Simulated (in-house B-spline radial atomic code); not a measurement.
Ionisation energies along the 82-electron series, configuration [Xe] 4f14 5d10 6s2 6p2, as differences of self-consistent energies. NIST's values go from ground level to ground level; the uncertainty of those that are theory runs from under 0.1 % in few-electron ions to several per cent in heavy many-electron ones. Computed with a radial B-spline atomic code at the basis-set limit: non-relativistic Hartree-Fock, average of the configuration, point nuclei.

This level leaves out relativity, spin-orbit splitting included, which matters for heavy ions.

| ion | configuration after | ionisation energy (eV) | IE/(q+1)² (eV) | -ε less Coulomb ΔSCF (eV) | tabulated value (eV) | tabulated kind | computed minus tabulated (eV) |
| --- | --- | --- | --- | --- | --- | --- | --- |
| Ra6+ | [Xe] 4f14 5d10 6s2 6p1 | 76.18 | 1.5547 | 0.23061 | 82 | tabulated theory | -5.82 |
| Ac7+ | [Xe] 4f14 5d10 6s2 6p1 | ? | ? | ? | ? | tabulated theory | ? |
| Th8+ | [Xe] 4f14 5d10 6s2 6p1 | 108.23 | 1.3362 | 0.22665 | 118 | tabulated theory | -9.77 |
| Pa9+ | [Xe] 4f14 5d10 6s2 6p1 | 125.68 | 1.2568 | 0.22563 | 137 | tabulated theory | -11.32 |
| U10+ | [Xe] 4f14 5d10 6s2 6p1 | 144.05 | 1.1905 | 0.22501 | 158 | tabulated theory | -13.95 |
| Np11+ | [Xe] 4f14 5d10 6s2 6p1 | ? | ? | ? | ? | tabulated theory | ? |
| Pu12+ | [Xe] 4f14 5d10 6s2 6p1 | 183.49 | 1.0858 | 0.22463 | 200 | tabulated theory | -16.51 |

Task: Fill in the row of Ac7+.

Result: ionisation energy (eV): 91.72; IE/(q+1)² (eV): 1.4331; -ε less Coulomb ΔSCF (eV): 0.22824; tabulated value (eV): 98.9; computed minus tabulated (eV): -7.18.

Task: Fill in the row of Np11+.

Result: ionisation energy (eV): 163.33; IE/(q+1)² (eV): 1.1342; -ε less Coulomb ΔSCF (eV): 0.22471; tabulated value (eV): 179; computed minus tabulated (eV): -15.67.

Run times: 14 timed runs behind this needed 0.09 to 0.15 s of wall time each (median 0.14 s), on one thread (processor not recorded).
